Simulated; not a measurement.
All-electron atom: the thorium ion Th2+ in [Rn] 5f1 6d1.

Method: scalar-relativistic Kohn-Sham, BLYP, spin-polarised, spherical densities, finite nucleus; open shells are filled with parallel spins first (spin-orbit coupling, left out, can overturn this in heavy ions); Fermi nuclear charge, rms radius 5.7848 fm; computed with a radial shooting solver on a logarithmic mesh with Libxc functionals.

Energy parts (eV):
| part | energy |
|---|---|
| total | -719306.56 |
| kinetic | 837523.74 |
| electron-nucleus | -1812354.81 |
| Hartree | 267888.40 |
| exchange-correlation | -12363.88 |

Orbitals (lengths in bohr, moments of r in powers of bohr):
| orbital | occ. | eigenvalue (eV) | <r> |
|---|---|---|---|
| 1s down | 1 | -109928.0 | 0.01410 |
| 1s up | 1 | -109928.0 | 0.01410 |
| 2s up | 1 | -20394.08 | 0.05923 |
| 2s down | 1 | -20394.07 | 0.05923 |
| 2p up | 3 | -17081.44 | 0.05486 |
| 2p down | 3 | -17081.43 | 0.05486 |
| 3s up | 1 | -5117.510 | 0.1528 |
| 3s down | 1 | -5117.439 | 0.1528 |
| 3p up | 3 | -4192.041 | 0.1565 |
| 3p down | 3 | -4191.967 | 0.1565 |
| 3d up | 5 | -3358.685 | 0.1422 |
| 3d down | 5 | -3358.623 | 0.1422 |
| 4s up | 1 | -1292.366 | 0.3318 |
| 4s down | 1 | -1292.308 | 0.3318 |
| 4p up | 3 | -989.6039 | 0.3565 |
| 4p down | 3 | -989.5544 | 0.3565 |
| 4d up | 5 | -674.6676 | 0.3707 |
| 4d down | 5 | -674.6133 | 0.3707 |
| 4f up | 7 | -337.4316 | 0.3703 |
| 4f down | 7 | -337.3523 | 0.3703 |
| 5s up | 1 | -291.1061 | 0.6979 |
| 5s down | 1 | -290.8301 | 0.6976 |
| 5p up | 3 | -198.8897 | 0.7859 |
| 5p down | 3 | -198.5284 | 0.7854 |
| 5d up | 5 | -99.5270 | 0.9329 |
| 5d down | 5 | -99.0592 | 0.9319 |
| 6s up | 1 | -56.0338 | 1.551 |
| 6s down | 1 | -55.3101 | 1.548 |
| 6p up | 3 | -34.1103 | 1.900 |
| 6p down | 3 | -33.3103 | 1.899 |
| 6d up | 1 | -13.9917 | 2.871 |
| 5f up | 1 | -13.8239 | 1.663 |
| 6d down | 0 | -13.2899 | 2.922 |
| 5f down | 0 | -13.1264 | 1.663 |

The highest occupied level is 5f up at -13.824 eV. The electron density at the nucleus is 5.73e+06 e/bohr^3 (large components only). Summed over all electrons, <r^2> = 63.07 bohr^2, which gives a Langevin (diamagnetic) susceptibility term of -50 x 10^-6 cm^3/mol. The spin density at the nucleus is -11.875 e/bohr^3 (1s -0.006, 2s -0.443, 3s -1.319, 4s 1.548, 5s -6.803, 6s -4.851).

Timing: the run behind this took 0.36 s of wall time on one thread (processor not recorded).
